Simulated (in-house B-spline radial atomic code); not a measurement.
RPA and G0W0 on BHandHLYP: the flerovium ion Fl²⁺

Configuration [Rn] 5f14 6d10 7s2, mean-field start BHandHLYP. Computed with a B-spline radial code for spherical atoms: all electrons, scalar-relativistic (spin-free one-electron X2C), finite nucleus, each spin shell either full or empty, empty states to l = 9 with an (l + 1/2)⁻⁴ tail; G0W0 by contour deformation at full frequency.

The configuration is carried over from the isoelectronic series.

Without the two-electron picture change, the correlation of inner shells comes somewhat too large for so heavy an element.

Command:
```bash
python run_gw.py task.json out
```
Settings (radii: box in bohr, nucleus in fm):
```
Z                        114
electrons                112
configuration            [Rn] 5f14 6d10 7s2
hamiltonian              x2c
method                   bhandhlyp
lmax                     9
rms_radius               6.10357
spin_polarised           False
box_radius               17.55
intervals                68
ion_configuration        [Rn] 5f14 6d10 7s1
```

Run time, properties included: 37 s on 1 thread of Arm Neoverse N1, on a shared host.

Energies (hartree):

```tsv
term	value
mean-field total	-49359.28121
Hartree-Fock functional on these orbitals	-49345.79830
direct second order	-12.157
second-order exchange	2.9129
SOSEX correction	2.7707
```

Problem. What is the RPA correlation energy, and what remains with SOSEX?

Solution. RPA gives -10.803 hartree (-2.62 eV per electron); RPA + SOSEX gives -8.032, and the second-order doubles -9.2446 hartree (no singles). SOSEX takes back 26 % of the RPA value.

Quasi-particle levels (eV):

```tsv
level	occupied	mean field	Σx - vxc	Σc	QP weight	G0W0
7s	yes	-32.59	-1.46	?	?	?
6d	yes	-36.36	-2.96	-0.41	0.943	-39.72
7p	no	-14.705	2.55	-1.04	0.973	-13.198
```

G0W0 = mean field + (Σx - vxc) + Σc, with Σc (partial-wave tail included) taken at the quasi-particle energy. Only the outer levels were computed. Levels of low weight are left out.

Problem. Where does G0W0 put 7s?

Solution. At -35.84 eV, with Σc = -1.79 eV and a quasi-particle weight of 0.959.

Problem. What does it cost to remove one electron (to [Rn] 5f14 6d10 7s1) by differences of total energies, each species on its own start (correlation terms add to the Hartree-Fock functional)?

Solution. BHandHLYP 34.84 eV, Hartree-Fock functional 33.43 eV, + RPA 35.61 eV, + RPA + SOSEX 35.17 eV, + second order 36.63 eV.
